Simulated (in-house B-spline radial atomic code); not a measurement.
Spin-orbit splittings of orbital energies (j = l + 1/2 less j = l - 1/2) and ratios of mean radii (lower j over upper j) along the 47-electron series, configuration [Kr] 4d10 4f1. Computed with an all-electron radial atomic-structure program (B-spline basis): Dirac-Hartree-Fock, average of the configuration, finite nuclei.

For ions that NIST doesn't list, the configuration is carried over from the isoelectronic series.

```tsv
ion	Z	splitting of 3p (eV)	radius ratio of 3p	splitting of 4d (eV)	radius ratio of 4d	splitting of 4p (eV)	radius ratio of 4p
Bk50+	97	1198.78	0.87075	72.395	0.97292	374.84	0.90451
Cf51+	98	1266.79	0.86742	76.376	0.97236	397.56	0.90209
Es52+	99	1338.3	0.86401	80.521	0.97179	421.48	0.8996
Fm53+	100	1413.48	0.86051	84.835	0.97121	446.66	0.89705
Md54+	101	1492.55	0.85694	89.323	0.97063	473.19	0.89444
No55+	102	1575.7	0.85327	93.989	0.97004	501.13	0.89176
Lr56+	103	1663.12	0.84952	98.838	0.96944	530.53	0.88901
Rf57+	104	?	?	?	?	?	?
Db58+	105	1851.88	0.84174	109.11	0.96821	594.13	0.88329
Sg59+	106	?	?	?	?	?	?
Bh60+	107	?	?	?	?	?	?
Hs61+	108	2173.71	0.8293	126.01	0.96632	702.83	0.87411
```

**Question.** Fill in the row of Rf57+.

**Answer.** splitting of 3p (eV): 1755.1; radius ratio of 3p: 0.84568; splitting of 4d (eV): 103.88; radius ratio of 4d: 0.96883; splitting of 4p (eV): 561.51; radius ratio of 4p: 0.88618.

**Question.** Fill in the row of Sg59+.

**Answer.** splitting of 3p (eV): 1953.71; radius ratio of 3p: 0.83769; splitting of 4d (eV): 114.54; radius ratio of 4d: 0.96759; splitting of 4p (eV): 628.5; radius ratio of 4p: 0.88031.

**Question.** Fill in the row of Bh60+.

**Answer.** splitting of 3p (eV): 2060.87; radius ratio of 3p: 0.83355; splitting of 4d (eV): 120.17; radius ratio of 4d: 0.96696; splitting of 4p (eV): 664.69; radius ratio of 4p: 0.87725.

**Question.** With what power of Z does the column «splitting of 4d (eV)» change over this range?

**Answer.** A fit of the logarithm of its size against log Z from Z = 97 to 108 has slope 5.16. An unscreened hydrogenic electron would give 4 at low Z; screening makes the apparent power larger near the neutral end, and relativity raises it again at high Z.

Time and hardware: 12 timed runs behind this needed 0.5 to 3.5 s of wall time each (median 0.92 s), on one thread (processor not recorded).
